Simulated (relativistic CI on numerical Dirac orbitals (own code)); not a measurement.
**Line list: Electric-dipole lines, Fl113+**

Calculated at this level of theory: Dirac equation for one electron, model QED (radiative potential, 1s self-energy scaled to tabulated hydrogen-like ionisation energies) (own radial code, finite nucleus).

Configuration list: 1s, 2s, 2p, 3s, 3p, 3d, 4s, 4p, 4d, 4f, 5s, 5p, 5d, 5f, 5g, 6s, 6p, 6d. Levels of other configurations are missing.

```
λ vac (Å)            Lower            Upper   A (s⁻¹)  log gf  S velocity/length
   0.3150   2p 2P°_1/2 [2]    3d 2D_3/2 [7]  1.18e+16   -0.15               1.00
   0.4726   2p 2P°_3/2 [4]    3d 2D_5/2 [9]  1.06e+16    0.33               1.00
   0.9175    2s 2S_1/2 [3]   2p 2P°_3/2 [4]  1.22e+15   -0.21               1.00
   1.2975    3d 2D_3/2 [7]  4f 2F°_5/2 [14]  2.36e+15    0.55               1.00
   1.2985   3p 2P°_3/2 [8]   4d 2D_5/2 [15]  1.15e+15    0.24               1.00
   1.3987    3d 2D_5/2 [9]  4f 2F°_7/2 [16]  2.31e+15    0.73               1.00
   2.7867   4d 2D_3/2 [12]  5f 2F°_5/2 [21]  4.15e+14    0.46               1.00
   2.7884  4p 2P°_3/2 [13]   5d 2D_5/2 [22]  2.31e+14    0.21               1.00
   2.9738  4f 2F°_5/2 [14]   5g 2G_7/2 [23]  7.19e+14    0.88               1.00
   2.9746   4d 2D_5/2 [15]  5f 2F°_7/2 [24]  4.36e+14    0.67               1.00
   2.9828   3p 2P°_1/2 [5]    3d 2D_3/2 [7]  1.61e+14   -0.07               1.00
   3.0607  4f 2F°_7/2 [16]   5g 2G_9/2 [25]  7.16e+14    1.00               1.00
   3.0777    3s 2S_1/2 [6]   3p 2P°_3/2 [8]  2.04e+14    0.06               1.00
   5.1397  5p 2P°_3/2 [20]   6d 2D_5/2 [30]  6.67e+13    0.20               1.00
   7.2492  4p 2P°_1/2 [10]   4d 2D_3/2 [12]  4.79e+13    0.18               1.00
   7.4736   4s 2S_1/2 [11]  4p 2P°_3/2 [13]  4.92e+13    0.22               1.00
   14.493  5p 2P°_1/2 [17]   5d 2D_3/2 [19]  1.64e+13    0.32               1.00
   14.933   5s 2S_1/2 [18]  5p 2P°_3/2 [20]  1.58e+13    0.33               1.00
   25.519  6p 2P°_1/2 [26]   6d 2D_3/2 [28]  6.63e+12    0.41               1.00
   26.284   6s 2S_1/2 [27]  6p 2P°_3/2 [29]  6.19e+12    0.41               1.01
```

Terms are leading LS components. Brackets give the number of a level in order of energy, since labels repeat. The list gives strong lines, with weight on those to low levels. Levels whose partners in the same complex of configurations lie outside the list can be far off, and so can their lines. Rates are taken at the computed energies, electric ones in the length gauge. A velocity-to-length ratio far from 1 marks an uncertain rate.

Timing: a run of the calculation behind this took 1.2 s on one thread (processor not recorded).
